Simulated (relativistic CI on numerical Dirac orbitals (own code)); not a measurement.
## One change at a time: At79+

Base calculation: Dirac-Coulomb-Breit CI, separate exchange-only KLI orbitals for each configuration, QED by a radiative potential, unscaled Slater integrals.

Configurations in the expansion (outside the closed core 1s2): 2s²2p², 2s2p³, 2p⁴, 2s²2p3s, 2p³3s, 2s²2p3p, 2p³3p, 2p³3d, 2s²2p3d, 2s2p²3s, 2s2p²3p, 2s2p²3d, 2s²2p4s, 2s²2p4p, 2s²2p4d, 2s²2p4f, 2s²3s², 2s²3s3p, 2s²3s3d, 2s2p²4s, 2s²2p5s, 2s²3p², 2s²2p5p, 2s²2p5d, 2s2p²4p, 2s²2p5f, 2s²2p5g, 2s²3p3d, 2s2p²4d, 2s2p²4f, 2s2p3s², 2s²3d², 2s2p3s3p, 2s2p3s3d, 2s2p3p², 2s2p3p3d. Levels of other configurations are missing.

Variants: (1) valence Slater integrals scaled by 0.9; (2) configuration mixing switched off; (3) QED terms removed. Shifts of the energy above 2s²2p² ³P0, in eV, for the lowest level and the first level of each name with at least 55 % of one term (blank where a level changes its place among those of its configuration and J or its character, or is not in the variant):

```tsv
Level	Base	Δ(1)	Δ(2)	Δ(3)
2s²2p² ³P0	0.0	0.0	0.0	0.0
2s²2p² ³P1	2714.8	+3.6	-1.5	-1.4
2s²2p² ¹D2	2732.7	+0.6	-1.5	-1.4
2s²2p² ³P2	5484.6	+3.2	+3.9	-2.3
2s²2p² ¹S0	5562.2	-3.0	+5.7	-2.3
2s2p³ ³D°3	5829.0	+5.0	-3.1	+26.9
2s2p³ ³P°0	5912.3	-0.2	-3.2	+27.0
2s2p³ ¹D°2	5946.9	-5.7	-2.6	+27.0
2s2p³ ³P°1	5952.6	-5.1	-3.0	+27.0
2p⁴ ³P2	6354.2	+0.7	-9.3	+56.3
2p⁴ ¹S0	6434.5	-6.0	-11.2	+56.3
2p⁴ ³P1	9093.0	+3.3	-4.0	+55.4
2p⁴ ¹D2	9111.1	+0.3	-3.7	+55.4
2p⁴ ³P0	11900.8	-0.6	-4.9	+54.1
```

At this charge energies of transitions that change n are usually good to better than 1 %, and those within a shell (Δn = 0) to a few per cent.

Ionisation energy from the two ground configurations alone: base 25574.1 eV. The NIST ASD value (theoretical) is 25580 eV.

LS names give the leading component of a level, which can be under half, so a name can repeat, a term be missing and a line seem to break the LS rules.

Timing: 4 timed runs behind this took 0.99 to 4.2 s of wall time each, on one thread (processor not recorded).
